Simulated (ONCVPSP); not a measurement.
# cobalt: ONCV pseudisation with Wu-Cohen, scalar-relativistic reference atom.

* Element: cobalt (Co)
* Generator: ONCVPSP 4.0.1
* Type: optimised norm-conserving Vanderbilt (ONCV)
* Functional: Wu-Cohen
* Relativity: scalar-relativistic
* Frozen core: [Ar]
* Valence charge: 9
* Reference configuration: 3d8 4s1
* Partial waves: 4s: rc 1.80 bohr, ncon 4, nbas 7, qcut 4 1/bohr, 1 projector; p scattering state at 0.44 Ha: rc 1.90 bohr, ncon 4, nbas 8, qcut 3.8 1/bohr, 2 projectors, debl 3.9 Ha; 3d: rc 0.90 bohr, ncon 3, nbas 7, qcut 18.5 1/bohr, 2 projectors, debl 0.7 Ha
* Local potential: polynomial inside 0.60 bohr (lpopt 3, dvloc0 0 Ha)
* Core correction: Teter function, fcfact 4.75, rcfact 1.7

Q: Does this generation succeed?

A: No. ONCVPSP 4.0.1 stopped with "optimize: ERROR ps0norm > uunorm, code will stop": the continuity conditions at rc already need more norm inside rc than the all-electron wave has, so norm conservation cannot be met. It happened in the s channel.

Cost: the ONCVPSP run behind this lasted 0.24 s of wall time on one thread (processor not recorded).
